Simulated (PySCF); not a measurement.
**HfSiH7NO3**

HfSiH7NO3 is a small molecule, neutral, singlet. The structure, one conformer, was relaxed in the gas phase by PBE0-D3(BJ)/def2-SVP. No frequency run checks that it is a minimum.

SMILES: [OH][Hf]([OH])([OH])[NH][SiH3]

| atom | x (Å) | y (Å) | z (Å) |
| --- | --- | --- | --- |
| O1 | -1.132 | -1.956 | 0.653 |
| Hf2 | -0.786 | -0.541 | -0.613 |
| O3 | 0.481 | -1.155 | -1.932 |
| O4 | -2.415 | 0.124 | -1.408 |
| N5 | 0.034 | 1.073 | 0.383 |
| Si6 | 1.550 | 1.123 | 1.225 |
| H7 | -1.232 | -2.643 | 1.306 |
| H8 | 1.125 | -1.520 | -2.533 |
| H9 | -3.211 | 0.212 | -1.928 |
| H10 | -0.492 | 1.946 | 0.413 |
| H11 | 1.411 | 1.429 | 2.687 |
| H12 | 2.512 | 2.127 | 0.663 |
| H13 | 2.166 | -0.236 | 1.093 |

Shieldings: GIAO PBE0/pcSseg-1, def2-SVP on Hf; none for Hf. Shifts are against computed references at the same level: H TMS (σ 31.27 ppm), Si TMS (σ 352.0 ppm). Core levels by delta-SCF with SCAN, pcX-2 on the ionised atom and pcseg-1 elsewhere (x2c-SVPall past Kr), spin-free X2C (2p3/2 is the spin-free 2p value less a third of a first-order spin-orbit splitting); from the vacuum level, for chosen atoms.

(1) Give the NMR and core-level values of the distinct atoms.

(2) By CAM-B3LYP/def2-SVPD (TDDFT singlets, Tamm-Dancoff triplets, ionisation by delta-SCF), where does absorption start, and what does vertical ionisation take?

## Answers

(1) 
```json
{"atoms": "O1", "bonded to": "1 Hf + 1 H", "σ (ppm)": "184.7", "δ (ppm)": "-", "core level (eV)": "1s 537.44"}
{"atoms": "O3", "bonded to": "1 Hf + 1 H", "σ (ppm)": "180.6", "δ (ppm)": "-", "core level (eV)": "1s 537.48"}
{"atoms": "O4", "bonded to": "1 Hf + 1 H", "σ (ppm)": "173.2", "δ (ppm)": "-", "core level (eV)": "1s 537.66"}
{"atoms": "N5", "bonded to": "1 Hf + 1 Si + 1 H", "σ (ppm)": "178.6", "δ (ppm)": "-", "core level (eV)": "1s 403.32"}
{"atoms": "Si6", "bonded to": "1 N + 3 H", "σ (ppm)": "411.2", "δ (ppm)": "-59.2", "core level (eV)": "2p3/2 106.57"}
{"atoms": "H7", "bonded to": "1 O", "σ (ppm)": "29.01", "δ (ppm)": "2.25", "core level (eV)": "-"}
{"atoms": "H8", "bonded to": "1 O", "σ (ppm)": "28.92", "δ (ppm)": "2.34", "core level (eV)": "-"}
{"atoms": "H9", "bonded to": "1 O", "σ (ppm)": "28.71", "δ (ppm)": "2.56", "core level (eV)": "-"}
{"atoms": "H10", "bonded to": "1 N", "σ (ppm)": "29.09", "δ (ppm)": "2.17", "core level (eV)": "-"}
{"atoms": "H11 H12 H13", "bonded to": "1 Si", "σ (ppm)": "26.52", "δ (ppm)": "4.75", "core level (eV)": "-"}
```

Values are those of this one static structure, with the three H of a rotating XH3 group averaged; atoms that internal rotation interchanges would show their mean in an NMR spectrum.

(2) The lowest singlet lies at 5.99 eV (f 0.008), the strongest of the first 6 at 7.33 eV (f 0.030), the lowest triplet at 5.75 eV; vertical ionisation takes 9.18 eV.

Shieldings and excitations lack spin-orbit coupling, which matters at and next to atoms heavier than Zn. Atoms past Kr carry effective core potentials, except in core-level runs.

Time and hardware: 3 timed runs behind this (inputs of 13 atoms) needed 22 to 86 s of wall time each, on one thread of Arm Neoverse V1. Among them: PBE0/pcSseg-1 Hf:def2-SVP NMR shielding, 22 s; TDDFT CAM-B3LYP/def2-SVPD, 86 s. The times give a sense of scale, and aren't a controlled comparison. The hosts were shared with other jobs, which can slow a run.
